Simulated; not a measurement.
All-electron atom: In11+ in [Ar] 3d10 4s2 4p5 4d3 (not the ground configuration). All-electron calculation, scalar-relativistic Kohn-Sham, r2SCAN, spin-polarised, spherical densities, finite nucleus; open shells are filled with parallel spins first (spin-orbit coupling, left out, can overturn this in heavy ions); meta-GGA in the generalised Kohn-Sham scheme; Fermi nuclear charge, rms radius 4.6156 fm. Program: a radial shooting solver on a logarithmic mesh with Libxc functionals.

Unscreened Slater integrals over Kohn-Sham orbitals (eV). They are taken over the spin-up orbitals.

\begin{tabular}{lr}
integral & value \\ \hline
F0(4d,4d) & 26.651 \\
F2(4d,4d) & 13.817 \\
F4(4d,4d) & 9.3371 \\
F0(4d,4p) & 27.733 \\
F2(4d,4p) & 14.436 \\
G1(4d,4p) & 18.324 \\
G3(4d,4p) & 11.545 \\
F0(4d,4s) & 28.346 \\
G2(4d,4s) & 14.195 \\
F0(4d,3d) & 34.866 \\
F2(4d,3d) & 8.4808 \\
F4(4d,3d) & 4.0009 \\
G0(4d,3d) & 2.8114 \\
G2(4d,3d) & 3.3400 \\
G4(4d,3d) & 2.5650 \\
F0(4p,4p) & 29.002 \\
F2(4p,4p) & 15.407 \\
F0(4p,4s) & 29.715 \\
G1(4p,4s) & 20.379 \\
F0(4p,3d) & 37.094 \\
F2(4p,3d) & 9.5036 \\
G1(4p,3d) & 3.0783 \\
G3(4p,3d) & 3.0309 \\
F0(4s,4s) & 30.500 \\
F0(4s,3d) & 38.565 \\
G2(4s,3d) & 3.3072 \\
F0(3d,3d) & 76.717 \\
F2(3d,3d) & 38.380 \\
F4(3d,3d) & 24.522 \\
\end{tabular}

Derived for the open shells (J is the average intra-shell exchange parameter used in DFT+U). 4p: J = F2/5 = 3.081 eV. 4d: Racah B = F2/49 - 5 F4/441 = 0.1761 eV, C = 35 F4/441 = 0.7410 eV, C/B = 4.21, F4/F2 = 0.676, J = (F2 + F4)/14 = 1.654 eV.

Cost: the calculation behind this took 0.15 s of wall time on one thread (processor not recorded).
